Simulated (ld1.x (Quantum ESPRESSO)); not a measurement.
## PW91 PAW dataset for platinum, fully relativistic all-electron reference.

The input file (ld1.x (Quantum ESPRESSO) 7.5):

```
&input
   title='Pt', zed=78., rel=2, dft='PW91', iswitch=3,
   config='[Xe] 4f14 5d9 6s1 6p0', rel_dist='average',
   nld=5, rlderiv=2.15, eminld=-9.0, emaxld=5.0, deld=0.04
 /
 &inputp
   pseudotype=3, lpaw=.true., tm=.true., lloc=-1, rcloc=1.40,
   nlcc=.true., new_core_ps=.true., rcore=1.75,
   which_augfun='BESSEL', rmatch_augfun=1.50,
   file_pseudopw='Pt.UPF', file_wfcaegen='ae.wfc', file_wfcncgen='nc.wfc', file_beta='beta', file_chi='chi', file_wfcusgen='us.wfc'
 /
6
5S  1  0   2.00   0.00  1.40  1.85  0.0
6S  2  0   1.00   0.00  1.40  1.85  0.0
5P  2  1   6.00   0.00  1.65  1.95  0.0
6P  3  1   0.00   0.00  1.65  1.95  0.0
5D  3  2   9.00   0.00  1.40  1.95  0.0
5D  3  2   0.00   0.65  1.40  1.95  0.0
 &test
   configts(1)='5s2 5p6 5d9 6s1 6p0'
 /
```

Command:

```bash
ld1.x < Pt.in > Pt.out
```

The program printed (shortened: banner, matrices, multipoles, cross overlaps and the repeated all-electron block are left out):

```
Program LD1 v.7.5
 state nlj           5           2   1.5000000000000000       not converged
 state nlj           5           2   2.5000000000000000       not converged
 state nlj           5           1   1.5000000000000000       not converged
 state nlj           4           3   2.5000000000000000       not converged
 state nlj           4           3   3.5000000000000000       not converged
 state nlj           5           2   1.5000000000000000       not converged
 state nlj           5           2   2.5000000000000000       not converged
 state nlj           6           0  0.50000000000000000       not converged
 state nlj           6           1  0.50000000000000000       not converged
 state nlj           6           1   1.5000000000000000       not converged
 classical turning point too close to mesh           6           1           1
 classical turning point too close to mesh           6           1          -2
 state nlj           6           1  0.50000000000000000       not converged
 state nlj           6           1   1.5000000000000000       not converged
 state nlj           6           1   1.5000000000000000       not converged
     --------------------------- All-electron run ----------------------------

     Pt
     dirac relativistic calculation

     atomic number is 78.00
     dft =PW91   lsd =0 sic =0 latt =0  beta=0.20 tr2=1.0E-14
     Exchange-correlation= PW91
                           (   1   4   2   2   0   0   0)
     mesh =1277 r(mesh) =  98.81913 a.u. xmin = -7.00 dx = 0.01250
     1 Ry =  13.60569312 eV, c = 137.03599908

     n l j   nl                  e(Ry)          e(Ha)          e(eV)
     Spin orbit split results
     1 0 0.5 1S 1( 2.00)     -5756.4869     -2878.2435    -78320.9943
     2 0 0.5 2S 1( 2.00)     -1010.4655      -505.2327    -13748.0831
     2 1 0.5 2P 1( 2.00)      -968.3763      -484.1882    -13175.4312
     2 1 1.5 2P 1( 4.00)      -841.2460      -420.6230    -11445.7351
     3 0 0.5 3S 1( 2.00)      -237.3262      -118.6631     -3228.9874
     3 1 0.5 3P 1( 2.00)      -218.4584      -109.2292     -2972.2773
     3 1 1.5 3P 1( 4.00)      -190.5124       -95.2562     -2592.0530
     4 0 0.5 4S 1( 2.00)       -50.9937       -25.4968      -693.8044
     4 1 0.5 4P 1( 2.00)       -42.9930       -21.4965      -584.9494
     4 1 1.5 4P 1( 4.00)       -36.3358       -18.1679      -494.3734
     3 2 1.5 3D 1( 4.00)      -159.1372       -79.5686     -2165.1720
     3 2 2.5 3D 1( 6.00)      -153.1151       -76.5575     -2083.2370
     5 0 0.5 5S 1( 2.00)        -7.4737        -3.7369      -101.6853
     5 1 0.5 5P 1( 2.00)        -4.9239        -2.4620       -66.9934
     5 1 1.5 5P 1( 4.00)        -3.8248        -1.9124       -52.0385
     4 2 1.5 4D 1( 4.00)       -23.2445       -11.6222      -316.2573
     4 2 2.5 4D 1( 6.00)       -22.0069       -11.0034      -299.4185
     4 3 2.5 4F 1( 6.00)        -5.2858        -2.6429       -71.9167
     4 3 3.5 4F 1( 8.00)        -5.0318        -2.5159       -68.4618
     5 2 1.5 5D 1( 3.60)        -0.5172        -0.2586        -7.0371
     5 2 2.5 5D 1( 5.40)        -0.4195        -0.2098        -5.7077
     6 0 0.5 6S 1( 1.00)        -0.4222        -0.2111        -5.7448
     6 1 0.5 6P 1( 0.00)        -0.0944        -0.0472        -1.2838
     6 1 1.5 6P 1( 0.00)        -0.0592        -0.0296        -0.8052
     Averaged results
     1 0     1S 1( 2.00)     -5756.4869     -2878.2435    -78320.9943
     2 0     2S 1( 2.00)     -1010.4655      -505.2327    -13748.0831
     2 1     2P 1( 6.00)      -883.6228      -441.8114    -12022.3005
     3 0     3S 1( 2.00)      -237.3262      -118.6631     -3228.9874
     3 1     3P 1( 6.00)      -199.8277       -99.9139     -2718.7944
     4 0     4S 1( 2.00)       -50.9937       -25.4968      -693.8044
     4 1     4P 1( 6.00)       -38.5548       -19.2774      -524.5654
     3 2     3D 1(10.00)      -155.5239       -77.7620     -2116.0110
     5 0     5S 1( 2.00)        -7.4737        -3.7369      -101.6853
     5 1     5P 1( 6.00)        -4.1911        -2.0956       -57.0235
     4 2     4D 1(10.00)       -22.5019       -11.2510      -306.1540
     4 3     4F 1(14.00)        -5.1407        -2.5703       -69.9424
     5 2     5D 1( 9.00)        -0.4586        -0.2293        -6.2395
     6 0     6S 1( 1.00)        -0.4222        -0.2111        -5.7448
     6 1     6P 1( 0.00)        -0.0709        -0.0355        -0.9647

     final scf error:  2.2E-15 reached in  39 iterations

     Etot =  -36897.085010 Ry,  -18448.542505 Ha, -502010.415779 eV

     Ekin =   42231.759469 Ry,   21115.879734 Ha,  574592.359374 eV
     Encl =  -92789.141834 Ry,  -46394.570917 Ha,-1262460.588942 eV
     Eh   =   14378.325363 Ry,    7189.162682 Ha,  195627.082514 eV
     Exc  =    -718.028008 Ry,    -359.014004 Ha,   -9769.268725 eV

     normalization and overlap integrals

     s(1S/1S) =  1.000000  <r> =   0.0171  <r2> =    0.0004  r(max) =   0.0106
     s(2S/2S) =  1.000000  <r> =   0.0717  <r2> =    0.0061  r(max) =   0.0612
     s(2P/2P) =  1.000000  <r> =   0.0591  <r2> =    0.0044  r(max) =   0.0459
     s(2P/2P) =  1.000000  <r> =   0.0675  <r2> =    0.0055  r(max) =   0.0526
     s(3S/3S) =  1.000000  <r> =   0.1865  <r2> =    0.0399  r(max) =   0.1726
     s(3P/3P) =  1.000000  <r> =   0.1768  <r2> =    0.0365  r(max) =   0.1622
     s(3P/3P) =  1.000000  <r> =   0.1923  <r2> =    0.0429  r(max) =   0.1770
     s(4S/4S) =  1.000000  <r> =   0.4149  <r2> =    0.1945  r(max) =   0.3890
     s(4P/4P) =  1.000000  <r> =   0.4179  <r2> =    0.1989  r(max) =   0.3890
     s(4P/4P) =  1.000000  <r> =   0.4518  <r2> =    0.2321  r(max) =   0.4193
     s(3D/3D) =  1.000000  <r> =   0.1676  <r2> =    0.0330  r(max) =   0.1378
     s(3D/3D) =  1.000000  <r> =   0.1723  <r2> =    0.0347  r(max) =   0.1413
     s(5S/5S) =  1.000000  <r> =   0.9531  <r2> =    1.0201  r(max) =   0.8657
     s(5P/5P) =  1.000000  <r> =   1.0347  <r2> =    1.2119  r(max) =   0.9215
     s(5P/5P) =  1.000000  <r> =   1.1356  <r2> =    1.4620  r(max) =   1.0058
     s(4D/4D) =  1.000000  <r> =   0.4617  <r2> =    0.2467  r(max) =   0.4141
     s(4D/4D) =  1.000000  <r> =   0.4729  <r2> =    0.2587  r(max) =   0.4246
     s(4F/4F) =  1.000000  <r> =   0.5125  <r2> =    0.3202  r(max) =   0.3842
     s(4F/4F) =  1.000000  <r> =   0.5199  <r2> =    0.3295  r(max) =   0.3890
     s(5D/5D) =  1.000000  <r> =   1.6481  <r2> =    3.2924  r(max) =   1.2439
     s(5D/5D) =  1.000000  <r> =   1.7384  <r2> =    3.6965  r(max) =   1.2754
     s(6S/6S) =  1.000000  <r> =   2.9295  <r2> =    9.9210  r(max) =   2.3828
     s(6P/6P) =  1.000000  <r> =   4.4706  <r2> =   23.9362  r(max) =   3.2569
     s(6P/6P) =  1.000000  <r> =   5.2110  <r2> =   32.4876  r(max) =   3.8798

     ------------------------ End of All-electron run ------------------------

     --------------------- Generating PAW atomic setup --------------------

      Generating local potential from pseudized AE potential:
      Matching radius rcloc =   1.4000

      Local pseudo, rcloc= 1.410 Estimated cut-off energy=    12.82 Ry

      Computing core charge for nlcc:

       r > 1.77 : true rho core
      Core charge pseudized with two Bessel functions
      Integrated core pseudo-charge :   0.77

     Fully relativistic calculation: |psi|^2

     Wfc 5S LC norm =  0.99944829 SC norm =  0.00055165 missing  0.00000006
     Speed at rcutus      0.508 a.u.,  v/c =  0.003710,  (v/c)^2 = -0.00001376

     Wfc 6S LC norm =  0.99994346 SC norm =  0.00005305 missing  0.00000349
     Speed at rcutus      0.764 a.u.,  v/c =  0.005574,  (v/c)^2 =  0.00003107

     Wfc 5P LC norm =  0.99953216 SC norm =  0.00046775 missing  0.00000009
     Speed at rcutus      0.458 a.u.,  v/c =  0.003344,  (v/c)^2 = -0.00001118

     Wfc 5P LC norm =  0.99960575 SC norm =  0.00039370 missing  0.00000055
     Speed at rcutus      0.490 a.u.,  v/c =  0.003576,  (v/c)^2 = -0.00001279

     Wfc 6P LC norm =  0.99997804 SC norm =  0.00002115 missing  0.00000081
     Speed at rcutus      0.440 a.u.,  v/c =  0.003208,  (v/c)^2 =  0.00001029

     Wfc 6P LC norm =  0.99998496 SC norm =  0.00001207 missing  0.00000297
     Speed at rcutus      0.297 a.u.,  v/c =  0.002165,  (v/c)^2 =  0.00000469

     Wfc 5D LC norm =  0.99980242 SC norm =  0.00019755 missing  0.00000004
     Speed at rcutus      0.745 a.u.,  v/c =  0.005435,  (v/c)^2 =  0.00002954

     Wfc 5D LC norm =  0.99982011 SC norm =  0.00017389 missing  0.00000600
     Speed at rcutus      0.788 a.u.,  v/c =  0.005749,  (v/c)^2 =  0.00003305
      Wfc-us  5S rcutus= 1.856  Estimated cut-off energy=    16.94 Ry
      Wfc-us  6S rcutus= 1.856  Estimated cut-off energy=    34.37 Ry
      Wfc-us  5P rcutus= 1.951  Estimated cut-off energy=    23.34 Ry
      Wfc-us  5P rcutus= 1.951  Estimated cut-off energy=    22.88 Ry
      Wfc-us  6P rcutus= 1.951  Estimated cut-off energy=    43.50 Ry
      Wfc-us  6P rcutus= 1.951  Estimated cut-off energy=    42.53 Ry
      Wfc-us  5D rcutus= 1.951  Estimated cut-off energy=    30.58 Ry
      Wfc-us  5D rcutus= 1.951  Estimated cut-off energy=    30.42 Ry
      Wfc-us  5D rcutus= 1.951  Estimated cut-off energy=    39.94 Ry
      Wfc-us  5D rcutus= 1.951  Estimated cut-off energy=    37.46 Ry

     Required augmentation: BESSEL   radius:    1.500000
     Suggested rho cutoff for augmentation:  44.10 Ry

     Estimated PAW energy = -926.215261 Ryd

     ------------------- End of pseudopotential generation -------------------

 state nlj           5           2   1.5000000000000000       not converged
 state nlj           5           2   2.5000000000000000       not converged
 state nlj           5           1   1.5000000000000000       not converged
 state nlj           4           3   2.5000000000000000       not converged
 state nlj           4           3   3.5000000000000000       not converged
 state nlj           5           2   1.5000000000000000       not converged
 state nlj           5           2   2.5000000000000000       not converged
 state nlj           6           0  0.50000000000000000       not converged
 state nlj           6           1  0.50000000000000000       not converged
 state nlj           6           1   1.5000000000000000       not converged
 classical turning point too close to mesh           6           1           1
 classical turning point too close to mesh           6           1          -2
 state nlj           6           1  0.50000000000000000       not converged
 state nlj           6           1   1.5000000000000000       not converged
 state nlj           6           1   1.5000000000000000       not converged
     Computing logarithmic derivative in   2.14269
     Message from routine run_pseudo:
     Warning: convergence not achieved
     Computing logarithmic derivative in   2.14269
     Computing the partial wave expansion
     R is outside the sphere for l=    0 j= 0.50
     R is outside the sphere for l=    0 j= 0.50
     R is outside the sphere for l=    1 j= 0.50
     R is outside the sphere for l=    1 j= 0.50
     R is outside the sphere for l=    1 j= 1.50
     R is outside the sphere for l=    1 j= 1.50
     R is outside the sphere for l=    2 j= 1.50
     R is outside the sphere for l=    2 j= 1.50
     R is outside the sphere for l=    2 j= 2.50
     R is outside the sphere for l=    2 j= 2.50

     ---------------------- Testing the pseudopotential ----------------------

     Pt
     dirac relativistic calculation

     atomic number is 78.00   valence charge is 18.00
     dft = SLA  PW   GGX  GGC   lsd =0 sic =0 latt =0  beta=0.20 tr2=1.0E-14
     mesh =1277 r(mesh) =  98.81913 xmin = -7.00 dx = 0.01250

     n l  j  nl             e AE (Ry)       e PS (Ry)    De AE-PS (Ry)
     1 0 0.5 5S   1( 2.00)       -7.47373       -7.47373       -0.00000
     2 1 0.5 5P   1( 2.00)       -4.92392       -4.92392       -0.00000
     2 1 1.5 5P   1( 4.00)       -3.82476       -3.82476       -0.00000
     3 2 1.5 5D   1( 3.60)       -0.51722       -0.51722       -0.00000
     3 2 2.5 5D   1( 5.40)       -0.41951       -0.41951        0.00000
     2 0 0.5 6S   1( 1.00)       -0.42223       -0.42223        0.00000
     3 1 0.5 6P   1( 0.00)       -0.09436       -0.09436       -0.00000
     3 1 1.5 6P   1( 0.00)       -0.05918       -0.05918        0.00000

     eps = 9.0E-12  iter =201

     Etot =  -36897.085010 Ry,  -18448.542505 Ha, -502010.415779 eV
     Etotps =  -926.215251 Ry,    -463.107625 Ha,  -12601.800470 eV

     Ekin =     427.021113 Ry,     213.510556 Ha,    5809.918217 eV
     Encl =    -838.695213 Ry,    -419.347607 Ha,  -11411.029698 eV
     Ehrt =     203.486927 Ry,     101.743463 Ha,    2768.580683 eV
     Ecxc =    -718.028077 Ry,    -359.014039 Ha,   -9769.269672 eV
     (Ecc =      -0.584950 Ry,      -0.292475 Ha,      -7.958650 eV)

     ---------------------- End of pseudopotential test ----------------------
```

Generation and configuration tests took about 5.9 s on one core of a shared server CPU.

Transferability test of the new file with ld1.x, input:

```
&input
   title='Pt', zed=78., rel=2, dft='PW91', iswitch=2,
   config='[Xe] 4f14 5d9 6s1 6p0', rel_dist='average'
 /
 &test
   file_pseudo='Pt.UPF', nconf=8,
   configts(1)='5s2 5p6 5d9 6s1 6p0',
   configts(2)='5s2 5p6 5d9 6s0 6p0',
   configts(3)='5s2 5p6 5d8 6s0 6p0',
   configts(4)='5s2 5p6 5d7 6s0 6p0',
   configts(5)='5s2 5p6 5d6 6s0 6p0',
   configts(6)='5s2 5p6 5d10 6s0 6p0',
   configts(7)='5s2 5p6 5d8 6s1 6p1',
   configts(8)='5s2 5p5 5d9 6s1 6p0'
 /
```

```bash
ld1.x < Pt.test.in > Pt.test.out
```

Pseudopotential blocks of its output, shortened (energy terms left out; the distinct warnings before each block abridged to one line each):

```
     Warning: convergence not achieved
     ---------------------- Testing the pseudopotential ----------------------

     n l  j  nl             e AE (Ry)       e PS (Ry)    De AE-PS (Ry)
     1 0 0.5 5S   1( 2.00)       -7.47373       -7.47373       -0.00000
     2 1 0.5 5P   1( 2.00)       -4.92392       -4.92392       -0.00000
     2 1 1.5 5P   1( 4.00)       -3.82476       -3.82476       -0.00000
     3 2 1.5 5D   1( 3.60)       -0.51722       -0.51722       -0.00000
     3 2 2.5 5D   1( 5.40)       -0.41951       -0.41951        0.00000
     2 0 0.5 6S   1( 1.00)       -0.42223       -0.42223        0.00000
     3 1 0.5 6P   1( 0.00)       -0.09436       -0.09436       -0.00000
     3 1 1.5 6P   1( 0.00)       -0.05918       -0.05918        0.00000

     eps = 3.2E-12  iter =201

     Etot =  -36897.085011 Ry,  -18448.542505 Ha, -502010.415791 eV
     Etotps =  -926.215251 Ry,    -463.107625 Ha,  -12601.800470 eV

     ---------------------- End of pseudopotential test ----------------------

          Warning: convergence not achieved
     ---------------------- Testing the pseudopotential ----------------------

     n l  j  nl             e AE (Ry)       e PS (Ry)    De AE-PS (Ry)
     1 0 0.5 5S   1( 2.00)       -8.07913       -8.08344        0.00431
     2 1 0.5 5P   1( 2.00)       -5.53142       -5.53502        0.00360
     2 1 1.5 5P   1( 4.00)       -4.43457       -4.43714        0.00257
     3 2 1.5 5D   1( 3.60)       -1.11914       -1.11970        0.00055
     3 2 2.5 5D   1( 5.40)       -1.01826       -1.01876        0.00051
     2 0 0.5 6S   1( 0.00)       -0.95373       -0.95352       -0.00021
     3 1 0.5 6P   1( 0.00)       -0.54909       -0.54885       -0.00024
     3 1 1.5 6P   1( 0.00)       -0.48005       -0.47985       -0.00020

     eps = 9.9E-13  iter =201

     Etot =  -36896.402374 Ry,  -18448.201187 Ha, -502001.128043 eV
     Etotps =  -925.532815 Ry,    -462.766407 Ha,  -12592.515455 eV
     dEtot_ae =       0.682637 Ry
     dEtot_ps =       0.682436 Ry,   Delta E=       0.000201 Ry

     ---------------------- End of pseudopotential test ----------------------

          ---------------------- Testing the pseudopotential ----------------------

     n l  j  nl             e AE (Ry)       e PS (Ry)    De AE-PS (Ry)
     1 0 0.5 5S   1( 2.00)       -9.01213       -9.01394        0.00181
     2 1 0.5 5P   1( 2.00)       -6.45786       -6.45934        0.00148
     2 1 1.5 5P   1( 4.00)       -5.35188       -5.35313        0.00125
     3 2 1.5 5D   1( 3.20)       -1.97436       -1.97477        0.00040
     3 2 2.5 5D   1( 4.80)       -1.86365       -1.86419        0.00054
     2 0 0.5 6S   1( 0.00)       -1.63390       -1.63478        0.00089
     3 1 0.5 6P   1( 0.00)       -1.14342       -1.14495        0.00153
     3 1 1.5 6P   1( 0.00)       -1.03567       -1.03625        0.00059

     eps = 9.6E-15  iter =155

     Etot =  -36894.928106 Ry,  -18447.464053 Ha, -501981.069610 eV
     Etotps =  -924.057983 Ry,    -462.028991 Ha,  -12572.449339 eV
     dEtot_ae =       2.156904 Ry
     dEtot_ps =       2.157268 Ry,   Delta E=      -0.000364 Ry

     ---------------------- End of pseudopotential test ----------------------

          ---------------------- Testing the pseudopotential ----------------------

     n l  j  nl             e AE (Ry)       e PS (Ry)    De AE-PS (Ry)
     1 0 0.5 5S   1( 2.00)      -10.05932      -10.05609       -0.00323
     2 1 0.5 5P   1( 2.00)       -7.49494       -7.49218       -0.00276
     2 1 1.5 5P   1( 4.00)       -6.37536       -6.37345       -0.00191
     3 2 1.5 5D   1( 2.80)       -2.92625       -2.92526       -0.00099
     3 2 2.5 5D   1( 4.20)       -2.80532       -2.80484       -0.00048
     2 0 0.5 6S   1( 0.00)       -2.38547       -2.38821        0.00275
     3 1 0.5 6P   1( 0.00)       -1.81824       -1.82537        0.00713  !
     3 1 1.5 6P   1( 0.00)       -1.67237       -1.67564        0.00326

     eps = 9.2E-15  iter =139

     Etot =  -36892.554493 Ry,  -18446.277247 Ha, -501948.774961 eV
     Etotps =  -921.684358 Ry,    -460.842179 Ha,  -12540.154526 eV
     dEtot_ae =       4.530517 Ry
     dEtot_ps =       4.530893 Ry,   Delta E=      -0.000376 Ry

     ---------------------- End of pseudopotential test ----------------------
```

The test run then stopped with an error in new_paw_hamiltonian: “negative rho”.
